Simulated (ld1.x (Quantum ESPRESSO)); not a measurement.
Pseudopotential generation for Ti (Z = 22): ultrasoft, LDA (PZ), fully relativistic.

ld1.x (Quantum ESPRESSO) 7.5 was run on this input:

```
&input
   title='Ti', zed=22., rel=2, dft='PZ', iswitch=3,
   config='[Ar] 3d2 4s1 4p0', rel_dist='average',
   nld=5, rlderiv=4.45, eminld=-3.0, emaxld=5.0, deld=0.02
 /
 &inputp
   pseudotype=3, tm=.true., lloc=-1, rcloc=2.35,
   nlcc=.true., rcore=1.65,
   which_augfun='PSQ', rmatch_augfun=1.40,
   file_pseudopw='Ti.UPF', file_wfcaegen='ae.wfc', file_wfcncgen='nc.wfc', file_beta='beta', file_chi='chi', file_wfcusgen='us.wfc'
 /
6
4S  1  0   1.00   0.00  2.60  2.85  0.0
4S  1  0   0.00   1.20  2.60  2.85  0.0
4P  2  1   0.00   0.00  3.30  4.10  0.0
4P  2  1   0.00   2.35  3.30  4.10  0.0
3D  3  2   2.00   0.00  1.90  2.35  0.0
3D  3  2   0.00  -0.05  1.90  2.35  0.0
 &test
   configts(1)='3d2 4s1 4p0'
 /
```

Command:

```bash
ld1.x < Ti.in > Ti.out
```

The program printed (shortened: banner, matrices, multipoles, cross overlaps and the repeated all-electron block are left out):

```
Program LD1 v.7.5
     --------------------------- All-electron run ----------------------------

     Ti
     dirac relativistic calculation

     atomic number is 22.00
     dft =PZ   lsd =0 sic =0 latt =0  beta=0.20 tr2=1.0E-14
     Exchange-correlation= PZ
                           (   1   1   0   0   0   0   0)
     mesh =1177 r(mesh) = 100.37945 a.u. xmin = -7.00 dx = 0.01250
     1 Ry =  13.60569312 eV, c = 137.03599908

     n l j   nl                  e(Ry)          e(Ha)          e(eV)
     Spin orbit split results
     1 0 0.5 1S 1( 2.00)      -357.4050      -178.7025     -4862.7425
     2 0 0.5 2S 1( 2.00)       -39.8867       -19.9433      -542.6861
     2 1 0.5 2P 1( 2.00)       -33.4456       -16.7228      -455.0507
     2 1 1.5 2P 1( 4.00)       -33.0224       -16.5112      -449.2930
     3 0 0.5 3S 1( 2.00)        -5.1169        -2.5584       -69.6189
     3 1 0.5 3P 1( 2.00)        -3.4243        -1.7121       -46.5894
     3 1 1.5 3P 1( 4.00)        -3.3754        -1.6877       -45.9242
     3 2 1.5 3D 1( 0.80)        -0.8578        -0.4289       -11.6706
     3 2 2.5 3D 1( 1.20)        -0.8542        -0.4271       -11.6215
     4 0 0.5 4S 1( 1.00)        -0.7791        -0.3895       -10.6000
     4 1 0.5 4P 1( 0.00)        -0.5005        -0.2503        -6.8099
     4 1 1.5 4P 1( 0.00)        -0.4968        -0.2484        -6.7599
     Averaged results
     1 0     1S 1( 2.00)      -357.4050      -178.7025     -4862.7425
     2 0     2S 1( 2.00)       -39.8867       -19.9433      -542.6861
     2 1     2P 1( 6.00)       -33.1635       -16.5817      -451.2122
     3 0     3S 1( 2.00)        -5.1169        -2.5584       -69.6189
     3 1     3P 1( 6.00)        -3.3917        -1.6958       -46.1459
     3 2     3D 1( 2.00)        -0.8556        -0.4278       -11.6412
     4 0     4S 1( 1.00)        -0.7791        -0.3895       -10.6000
     4 1     4P 1( 0.00)        -0.4981        -0.2490        -6.7766

     final scf error:  3.9E-15 reached in  38 iterations

     Etot =   -1702.906763 Ry,    -851.453381 Ha,  -23169.226829 eV

     Ekin =    1718.576279 Ry,     859.288139 Ha,   23382.421458 eV
     Encl =   -4043.771907 Ry,   -2021.885953 Ha,  -55018.319625 eV
     Eh   =     702.056718 Ry,     351.028359 Ha,    9551.968256 eV
     Exc  =     -79.767852 Ry,     -39.883926 Ha,   -1085.296918 eV

     normalization and overlap integrals

     s(1S/1S) =  1.000000  <r> =   0.0697  <r2> =    0.0065  r(max) =   0.0455
     s(2S/2S) =  1.000000  <r> =   0.3257  <r2> =    0.1256  r(max) =   0.2682
     s(2P/2P) =  1.000000  <r> =   0.2885  <r2> =    0.1028  r(max) =   0.2169
     s(2P/2P) =  1.000000  <r> =   0.2912  <r2> =    0.1046  r(max) =   0.2196
     s(3S/3S) =  1.000000  <r> =   1.0091  <r2> =    1.1763  r(max) =   0.8685
     s(3P/3P) =  1.000000  <r> =   1.0815  <r2> =    1.3805  r(max) =   0.9016
     s(3P/3P) =  1.000000  <r> =   1.0899  <r2> =    1.4020  r(max) =   0.9016
     s(3D/3D) =  1.000000  <r> =   1.5158  <r2> =    3.0140  r(max) =   0.9719
     s(3D/3D) =  1.000000  <r> =   1.5203  <r2> =    3.0323  r(max) =   0.9719
     s(4S/4S) =  1.000000  <r> =   3.1579  <r2> =   11.3374  r(max) =   2.7427
     s(4P/4P) =  1.000000  <r> =   3.8591  <r2> =   17.0043  r(max) =   3.3084
     s(4P/4P) =  1.000000  <r> =   3.8807  <r2> =   17.1914  r(max) =   3.3500

     ------------------------ End of All-electron run ------------------------

     --------------------- Generating US pseudopotential ---------------------

      Generating local potential from pseudized AE potential:
      Matching radius rcloc =   2.3500

      Local pseudo, rcloc= 2.361 Estimated cut-off energy=     4.18 Ry

      Computing core charge for nlcc:

       r > 1.66 : true rho core
       r < 1.66 : rho core = a sin(br)/r    a=   2.89  b=   1.61

      Integrated core pseudo-charge :   3.92

     Fully relativistic calculation: |psi|^2

     Wfc 4S LC norm =  0.99997038 SC norm =  0.00002914 missing  0.00000048

     Wfc 4P LC norm =  0.99997944 SC norm =  0.00002039 missing  0.00000017

     Wfc 4P LC norm =  0.99997961 SC norm =  0.00001904 missing  0.00000135

     Wfc 3D LC norm =  0.99989646 SC norm =  0.00010354 missing  0.00000001

     Wfc 3D LC norm =  0.99989695 SC norm =  0.00010298 missing  0.00000006
      Wfc-us  4S rcutus= 2.883  Estimated cut-off energy=     5.45 Ry
      Wfc-us  4S rcutus= 2.883  Estimated cut-off energy=    10.18 Ry
      Wfc-us  4P rcutus= 4.092  Estimated cut-off energy=     4.67 Ry
      Wfc-us  4P rcutus= 4.092  Estimated cut-off energy=     4.67 Ry
      Wfc-us  4P rcutus= 4.092  Estimated cut-off energy=     5.99 Ry
      Wfc-us  4P rcutus= 4.092  Estimated cut-off energy=     5.96 Ry
      Wfc-us  3D rcutus= 2.361  Estimated cut-off energy=    20.98 Ry
      Wfc-us  3D rcutus= 2.361  Estimated cut-off energy=    20.97 Ry
      Wfc-us  3D rcutus= 2.361  Estimated cut-off energy=    36.99 Ry
      Wfc-us  3D rcutus= 2.361  Estimated cut-off energy=    36.94 Ry

     Q pseudized with Bessel functions
     Expected ecutrho=     264.6231 due to l1=  2   l2=  2

     ------------------- End of pseudopotential generation -------------------

     Computing logarithmic derivative in   4.43810
     Computing logarithmic derivative in   4.43810
     Computing the partial wave expansion
     R is outside the sphere for l=    0 j= 0.50
     R is outside the sphere for l=    0 j= 0.50
     R is outside the sphere for l=    1 j= 0.50
     R is outside the sphere for l=    1 j= 0.50
     R is outside the sphere for l=    1 j= 1.50
     R is outside the sphere for l=    1 j= 1.50
     R is outside the sphere for l=    2 j= 1.50
     R is outside the sphere for l=    2 j= 1.50
     R is outside the sphere for l=    2 j= 2.50
     R is outside the sphere for l=    2 j= 2.50

     ---------------------- Testing the pseudopotential ----------------------

     Ti
     dirac relativistic calculation

     atomic number is 22.00   valence charge is  4.00
     dft =PZ   lsd =0 sic =0 latt =0  beta=0.20 tr2=1.0E-14
     mesh =1177 r(mesh) = 100.37945 xmin = -7.00 dx = 0.01250

     n l  j  nl             e AE (Ry)       e PS (Ry)    De AE-PS (Ry)
     3 2 1.5 3D   1( 0.80)       -0.85777       -0.85777       -0.00000
     3 2 2.5 3D   1( 1.20)       -0.85417       -0.85417        0.00000
     1 0 0.5 4S   1( 1.00)       -0.77908       -0.77908        0.00000
     2 1 0.5 4P   1( 0.00)       -0.50052       -0.50052        0.00000
     2 1 1.5 4P   1( 0.00)       -0.49684       -0.49684        0.00000

     eps = 3.0E-15  iter =  3

     Etot =   -1702.906763 Ry,    -851.453381 Ha,  -23169.226829 eV
     Etotps =    -9.845418 Ry,      -4.922709 Ha,    -133.953732 eV

     Ekin =       3.325012 Ry,       1.662506 Ha,      45.239097 eV
     Encl =     -14.133414 Ry,      -7.066707 Ha,    -192.294894 eV
     Ehrt =       4.151901 Ry,       2.075950 Ha,      56.489489 eV
     Ecxc =      -6.030687 Ry,      -3.015344 Ha,     -82.051677 eV
     (Ecc =      -3.424442 Ry,      -1.712221 Ha,     -46.591901 eV)
     Epseu=       2.841770 Ry,       1.420885 Ha,      38.664254 eV

     ---------------------- End of pseudopotential test ----------------------
```

Generation and configuration tests took about 2.1 s on one core of a shared server CPU.

Transferability test of the new file with ld1.x, input:

```
&input
   title='Ti', zed=22., rel=2, dft='PZ', iswitch=2,
   config='[Ar] 3d2 4s1 4p0', rel_dist='average'
 /
 &test
   file_pseudo='Ti.UPF', nconf=8,
   configts(1)='3d2 4s1 4p0',
   configts(2)='3d2 4s2 4p0',
   configts(3)='3d2 4s0 4p0',
   configts(4)='3d1 4s0 4p0',
   configts(5)='3d2 4s0 4p2',
   configts(6)='3d2 4s1 4p1',
   configts(7)='3d2.5 4s1.5 4p0',
   configts(8)='3d2 4s0 4p1'
 /
```

```bash
ld1.x < Ti.test.in > Ti.test.out
```

Pseudopotential blocks of its output, shortened (energy terms left out; the distinct warnings before each block abridged to one line each):

```
     ---------------------- Testing the pseudopotential ----------------------

     n l  j  nl             e AE (Ry)       e PS (Ry)    De AE-PS (Ry)
     3 2 1.5 3D   1( 0.80)       -0.85777       -0.85777       -0.00000
     3 2 2.5 3D   1( 1.20)       -0.85417       -0.85417        0.00000
     1 0 0.5 4S   1( 1.00)       -0.77908       -0.77908        0.00000
     2 1 0.5 4P   1( 0.00)       -0.50052       -0.50052        0.00000
     2 1 1.5 4P   1( 0.00)       -0.49684       -0.49684        0.00000

     eps = 3.0E-15  iter =  3

     Etot =   -1702.906763 Ry,    -851.453381 Ha,  -23169.226829 eV
     Etotps =    -9.845418 Ry,      -4.922709 Ha,    -133.953732 eV

     ---------------------- End of pseudopotential test ----------------------

          ---------------------- Testing the pseudopotential ----------------------

     n l  j  nl             e AE (Ry)       e PS (Ry)    De AE-PS (Ry)
     3 2 1.5 3D   1( 0.80)       -0.33013       -0.32879       -0.00134
     3 2 2.5 3D   1( 1.20)       -0.32670       -0.32536       -0.00134
     1 0 0.5 4S   1( 2.00)       -0.33807       -0.33796       -0.00011
     2 1 0.5 4P   1( 0.00)       -0.11455       -0.11502        0.00046
     2 1 1.5 4P   1( 0.00)       -0.11241       -0.11282        0.00040

     eps = 8.8E-15  iter = 15

     Etot =   -1703.460628 Ry,    -851.730314 Ha,  -23176.762556 eV
     Etotps =   -10.399176 Ry,      -5.199588 Ha,    -141.488003 eV
     dEtot_ae =      -0.553866 Ry
     dEtot_ps =      -0.553759 Ry,   Delta E=      -0.000107 Ry

     ---------------------- End of pseudopotential test ----------------------

          ---------------------- Testing the pseudopotential ----------------------

     n l  j  nl             e AE (Ry)       e PS (Ry)    De AE-PS (Ry)
     3 2 1.5 3D   1( 0.80)       -1.46685       -1.47199        0.00515  !
     3 2 2.5 3D   1( 1.20)       -1.46300       -1.46815        0.00515  !
     1 0 0.5 4S   1( 0.00)       -1.24464       -1.24666        0.00202
     2 1 0.5 4P   1( 0.00)       -0.91098       -0.91232        0.00134
     2 1 1.5 4P   1( 0.00)       -0.90557       -0.90701        0.00144

     eps = 3.0E-17  iter =  9

     Etot =   -1701.892489 Ry,    -850.946244 Ha,  -23155.426929 eV
     Etotps =    -8.830492 Ry,      -4.415246 Ha,    -120.144961 eV
     dEtot_ae =       1.014274 Ry
     dEtot_ps =       1.014926 Ry,   Delta E=      -0.000652 Ry

     ---------------------- End of pseudopotential test ----------------------

          Warning: n=3, l=2 expected 0 nodes, found 1
     ---------------------- Testing the pseudopotential ----------------------

     n l  j  nl             e AE (Ry)       e PS (Ry)    De AE-PS (Ry)
     3 2 1.5 3D   1( 0.40)       -2.57038       -2.64259        0.07221  !
     3 2 2.5 3D   1( 0.60)       -2.56565       -2.63651        0.07086  !
     1 0 0.5 4S   1( 0.00)       -1.93331       -1.96330        0.02998  !
     2 1 0.5 4P   1( 0.00)       -1.52604       -1.56779        0.04175  !
     2 1 1.5 4P   1( 0.00)       -1.51801       -1.55660        0.03858  !

     eps = 5.2E-15  iter = 11

     Etot =   -1699.894122 Ry,    -849.947061 Ha,  -23128.237761 eV
     Etotps =    -6.803961 Ry,      -3.401981 Ha,     -92.572612 eV
     dEtot_ae =       3.012641 Ry
     dEtot_ps =       3.041456 Ry,   Delta E=      -0.028815 Ry

     ---------------------- End of pseudopotential test ----------------------

          ---------------------- Testing the pseudopotential ----------------------

     n l  j  nl             e AE (Ry)       e PS (Ry)    De AE-PS (Ry)
     3 2 1.5 3D   1( 0.80)       -0.50221       -0.50341        0.00120
     3 2 2.5 3D   1( 1.20)       -0.49862       -0.49984        0.00122
     1 0 0.5 4S   1( 0.00)       -0.44317       -0.44504        0.00187
     2 1 0.5 4P   1( 0.67)       -0.19692       -0.19676       -0.00017
     2 1 1.5 4P   1( 1.33)       -0.19424       -0.19438        0.00014

     eps = 1.3E-15  iter = 12

     Etot =   -1702.987757 Ry,    -851.493878 Ha,  -23170.328812 eV
     Etotps =    -9.925391 Ry,      -4.962696 Ha,    -135.041828 eV
     dEtot_ae =      -0.080994 Ry
     dEtot_ps =      -0.079974 Ry,   Delta E=      -0.001021 Ry

     ---------------------- End of pseudopotential test ----------------------

          ---------------------- Testing the pseudopotential ----------------------

     n l  j  nl             e AE (Ry)       e PS (Ry)    De AE-PS (Ry)
     3 2 1.5 3D   1( 0.80)       -0.42086       -0.42011       -0.00075
     3 2 2.5 3D   1( 1.20)       -0.41735       -0.41662       -0.00073
     1 0 0.5 4S   1( 1.00)       -0.39532       -0.39584        0.00053
     2 1 0.5 4P   1( 0.33)       -0.16041       -0.16053        0.00012
     2 1 1.5 4P   1( 0.67)       -0.15802       -0.15820        0.00019

     eps = 6.8E-15  iter =  9

     Etot =   -1703.230130 Ry,    -851.615065 Ha,  -23173.626467 eV
     Etotps =   -10.168809 Ry,      -5.084404 Ha,    -138.353689 eV
     dEtot_ae =      -0.323367 Ry
     dEtot_ps =      -0.323391 Ry,   Delta E=       0.000023 Ry

     ---------------------- End of pseudopotential test ----------------------
```

The test run then stopped with an error in chargeps: “negative rho”.
